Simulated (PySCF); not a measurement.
**Finite-field polarisability of Cd²⁺ (cadmium, charge +2)**

[Kr] 4d10, closed-shell 1S. Calculation: PySCF 2.14, in aug-cc-pVDZ-PP with ECP28MDF (5s5p4d2f, 54 functions); scalar relativity through the core potential. Frozen: 4s2 4p6. Energy changes in a uniform field (μhartree):

| axis | F (au) | HF | MP2 | CCSD | CCSD(T) |
| --- | --- | --- | --- | --- | --- |
| x | 0.0067 | -100.207 | -104.282 | -103.240 | -103.913 |
| x | 0.0134 | -400.886 | -417.200 | -413.030 | -415.722 |

Problem. Derive α along x at CCSD(T) from the two fields.

Solution. With ΔE = −αF²/2 − γF⁴/24, α = −(16 ΔE(F) − ΔE(2F))/(6F²) = 4.629 bohr³.

Problem. And the mean polarisability at each level?

Solution. HF 4.464, MP2 4.646, CCSD 4.599, CCSD(T) 4.629 bohr³.

A double-zeta set is small for polarisabilities.
